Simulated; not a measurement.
`N[SiH]([SiH3])CCl` + `BC` → `BCCCl` + `N[SiH2][SiH3]`  (formal exchange of groups at a C–Si bond)

Computed with an electronic-structure code on PBE0-D4/def2-TZVP structures; ΔE is electronic, products minus reactants. CCSD(T)/CBS adds triple-zeta CCSD(T) − MP2 to the extrapolated MP2 energy (def2 sets, frozen cores). This one scheme is used for every species. Functionals use def2-TZVPP. B3LYP here is the variant with VWN-RPA as its local correlation; programs differ in this. One conformer a species, not always the lowest.

`N[SiH]([SiH3])CCl`:

Cartesian coordinates in Å:
```
N 1.862 0.138 0.627
Si 0.258 -0.424 0.385
Si -0.246 -0.380 -1.905
C -1.046 0.595 1.306
Cl -2.658 -0.085 0.931
H 2.248 0.922 0.130
H 2.397 -0.094 1.446
H 0.176 -1.800 0.942
H -1.500 -1.111 -2.220
H -0.395 1.034 -2.355
H 0.872 -0.991 -2.674
H -1.053 1.641 0.998
H -0.916 0.555 2.389
```

`BC`:

```xyz
7

B     0.687   -0.472   -0.281
C    -0.497    0.419    0.169
H     0.588   -1.192   -1.234
H     1.704   -0.511    0.353
H    -1.195    0.699   -0.621
H    -1.065   -0.238    0.852
H    -0.222    1.294    0.762
```

`BCCCl`:

Cartesian coordinates in Å:
```
B -1.400 -0.261 -0.312
C -0.191 0.311 0.480
C 1.180 0.091 -0.116
Cl 1.582 -1.654 -0.129
H -2.476 -0.329 0.207
H -1.291 -0.569 -1.464
H -0.210 0.012 1.534
H -0.394 1.399 0.505
H 1.225 0.421 -1.153
H 1.974 0.579 0.448
```

`N[SiH2][SiH3]`:

Cartesian coordinates in Å:
```
N -1.102 0.589 1.281
Si -0.809 0.073 -0.338
Si 1.479 -0.353 -0.585
H -0.745 0.045 2.049
H -1.993 0.997 1.519
H -1.241 1.174 -1.242
H -1.558 -1.149 -0.773
H 1.933 -1.323 0.451
H 2.282 0.891 -0.439
H 1.752 -0.945 -1.924
```

Q: Is it downhill or uphill in electronic energy at CCSD(T)/CBS, and by how much? (An estimate is asked.)

A: The calculation gave: Uphill: ΔE = +8.9 kcal/mol.

Q: What do these levels give: PBE-D4, r2SCAN-D4, B3LYP-D4, ωB97X-V, ωB97M-V, B2PLYP, PBE, r2SCAN, HF/def2-TZVPP, HF/def2-QZVPP, SCS-MP2/def2-QZVPP, MP2/CBS(def2)? (Best estimate.)

A: the program gave: PBE-D4 9.3, r2SCAN-D4 9.4, B3LYP-D4 9.3, ωB97X-V 8.4, ωB97M-V 9.2, B2PLYP 8.4, PBE 8.5, r2SCAN 9.1, HF/def2-TZVPP 6.3, HF/def2-QZVPP 6.4, SCS-MP2/def2-QZVPP 8.4, MP2/CBS(def2) 9.5 kcal/mol.

Largest T1 diagnostic among the species: 0.011.

The D4 term adds +1.2 kcal/mol with B3LYP and +0.7 kcal/mol with PBE0; it sums over pairs of atoms, weighted by their polarisabilities, and B3LYP, whose exchange is more repulsive, gets the larger term. In def2-TZVPP, CCSD(T) changes the Hartree–Fock value by +1.9 kcal/mol (the triples alone add +0.3 kcal/mol) and MP2 changes it by +2.5 kcal/mol.

Wall-clock times of runs on species here (7 to 13 atoms): PBE-D4/def2-TZVPP single point (4 runs), 1.5 to 6 s each on 2 to 4 threads; B3LYP-D4/def2-TZVPP single point (4 runs), 2.4 to 11 s each on 2 to 4 threads; wB97X-V/def2-TZVPP single point (4 runs), 3.7 to 15 s each on 2 to 4 threads; CCSD(T)/def2-QZVPP single point (2 runs), 6.5 to 20 s each on one NVIDIA H100 GPU, with 2 threads; PBE0-D4/def2-TZVP relaxation (4 runs), 12 to 96 s each on 2 to 4 threads; PBE0-D4/def2-TZVP vibrational analysis (2 runs), 38 s to 2 min each on 2 threads. They ran on AMD EPYC 9R45 or Arm Neoverse V2 (where recorded). Some hosts and some GPUs were shared, and the program was a development build.
